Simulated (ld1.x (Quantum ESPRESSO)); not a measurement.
## Building the PAW potential for iodine (I) (PW91, scalar-relativistic).

ld1.x (Quantum ESPRESSO) 7.5 input, shortened:

```
&input
   title='I', zed=53., rel=1, dft='PW91', iswitch=3,
   config='[Kr] 4d10 5s2 5p4 5d-2'
 /
 &inputp
   pseudotype=3, lpaw=.true., tm=.true., lloc=-1, rcloc=1.55,
   nlcc=.true., new_core_ps=.true., rcore=0.85,
   which_augfun='BG', rmatch_augfun=0.90
 /
6
5S  1  0   2.00   0.00  1.40  1.55  0.0
5S  1  0   0.00  -0.75  1.40  1.55  0.0
5P  2  1   4.00   0.00  1.20  1.55  0.0
5P  2  1   0.00   0.05  1.20  1.55  0.0
5D  3  2  -2.00   0.15  1.45  1.55  0.0
5D  3  2  -2.00   0.65  1.45  1.55  0.0
 &test
   configts(1)='5s2 5p4'
 /
```

(1) Is a potential produced?

## Answers

(1) No. ld1.x (Quantum ESPRESSO) 7.5 stopped with "run_pseudo: Errors in PS-KS equation": the pseudo-atom solver did not find the valence states with the expected number of nodes, which is the usual sign of a ghost state. Before that it printed "Warning: n=1, l=0 expected 0 nodes, found 1".

Run time: the calculation behind this lasted 0.57 s of wall time on one thread (processor not recorded).
